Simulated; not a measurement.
Neutral hassium, 108 electrons, occupied as [Rn] 5f14 6d6 7s2.

All-electron calculation, Dirac Kohn-Sham, PBEsol, spin-unpolarised, spherical densities, point nucleus; open shells fill j = l - 1/2 first. Program: a radial shooting solver on a logarithmic mesh with Libxc functionals.

Energy parts (eV):
total: -1168868.35
kinetic: 1632373.08
electron-nucleus: -3205352.93
Hartree: 421656.62
exchange-correlation: -17545.12

Orbitals (lengths in bohr, moments of r in powers of bohr; <r^-3> diverges for s and p1/2; r(max) is where P^2 peaks; r(90%) holds 90 % of the orbital's charge):
| orbital | occ. | eigenvalue (eV) | <r^-3> | <r^2> | r(max) | r(90%) | small-component weight |
|---|---|---|---|---|---|---|---|
| 1s1/2 | 2 | -174441.6 | - | 0.0001582 | 0.005746 | 0.0198 | 1.90e-01 |
| 2s1/2 | 2 | -34820.18 | - | 0.002268 | 0.03695 | 0.0692 | 4.63e-02 |
| 2p1/2 | 2 | -33694.19 | - | 0.001495 | 0.02478 | 0.0589 | 4.65e-02 |
| 2p3/2 | 4 | -24831.82 | 64310 | 0.002648 | 0.03612 | 0.0759 | 3.59e-02 |
| 3s1/2 | 2 | -9220.421 | - | 0.01493 | 0.1060 | 0.169 | 1.62e-02 |
| 3p1/2 | 2 | -8719.595 | - | 0.01318 | 0.09703 | 0.161 | 1.61e-02 |
| 3p3/2 | 4 | -6593.694 | 17170 | 0.01918 | 0.1191 | 0.193 | 1.30e-02 |
| 3d3/2 | 4 | -5874.316 | 3103 | 0.01409 | 0.09032 | 0.171 | 1.29e-02 |
| 3d5/2 | 6 | -5496.299 | 2132 | 0.01562 | 0.09581 | 0.179 | 1.22e-02 |
| 4s1/2 | 2 | -2571.155 | - | 0.06742 | 0.2348 | 0.350 | 6.23e-03 |
| 4p1/2 | 2 | -2337.761 | - | 0.06602 | 0.2298 | 0.349 | 6.11e-03 |
| 4p3/2 | 4 | -1741.070 | 4939 | 0.09062 | 0.2707 | 0.407 | 4.91e-03 |
| 4d3/2 | 4 | -1395.361 | 867.1 | 0.08664 | 0.2567 | 0.405 | 4.68e-03 |
| 4d5/2 | 6 | -1295.832 | 575.2 | 0.09376 | 0.2674 | 0.421 | 4.43e-03 |
| 4f5/2 | 6 | -840.9296 | 154.4 | 0.08154 | 0.2199 | 0.405 | 4.08e-03 |
| 4f7/2 | 8 | -812.1127 | 140.9 | 0.08471 | 0.2244 | 0.412 | 3.97e-03 |
| 5s1/2 | 2 | -636.6934 | - | 0.2652 | 0.4707 | 0.685 | 2.30e-03 |
| 5p1/2 | 2 | -536.5331 | - | 0.2786 | 0.4775 | 0.706 | 2.18e-03 |
| 5p3/2 | 4 | -370.8398 | 1362 | 0.3811 | 0.5558 | 0.826 | 1.70e-03 |
| 5d3/2 | 4 | -230.0243 | 212.3 | 0.4398 | 0.5786 | 0.900 | 1.46e-03 |
| 5d5/2 | 6 | -206.2483 | 137.6 | 0.4781 | 0.6015 | 0.938 | 1.36e-03 |
| 6s1/2 | 2 | -104.0642 | - | 1.173 | 0.9530 | 1.45 | 6.28e-04 |
| 6p1/2 | 2 | -70.7989 | - | 1.390 | 1.013 | 1.59 | 5.31e-04 |
| 5f5/2 | 6 | -43.9640 | 25.02 | 0.7424 | 0.6648 | 1.21 | 9.11e-04 |
| 6p3/2 | 4 | -40.2519 | 231.0 | 2.106 | 1.218 | 1.97 | 3.52e-04 |
| 5f7/2 | 8 | -39.4799 | 22.28 | 0.7834 | 0.6786 | 1.25 | 8.71e-04 |
| 7s1/2 | 2 | -7.6513 | - | 8.807 | 2.357 | 4.10 | 7.96e-05 |
| 6d3/2 | 4 | -6.0305 | 17.96 | 4.757 | 1.547 | 3.11 | 1.64e-04 |
| 6d5/2 | 2 | -4.1555 | 10.24 | 5.853 | 1.657 | 3.48 | 1.35e-04 |

The highest occupied level is 6d5/2 at -4.155 eV. For comparison, the ionisation energy in NIST's Atomic Spectra Database is 7.6 eV (semi-empirical). In exact Kohn-Sham theory the highest level is minus the ionisation energy, but local and semilocal functionals leave it too shallow, through self-interaction and a potential that decays too fast; potentials with the right tail come closer.

Beside tabulated values, note that spin-unpolarised runs miss the spin-polarisation part of the exchange energy of open shells.

Run time: the calculation behind this needed 0.19 s of wall time on one thread (processor not recorded).
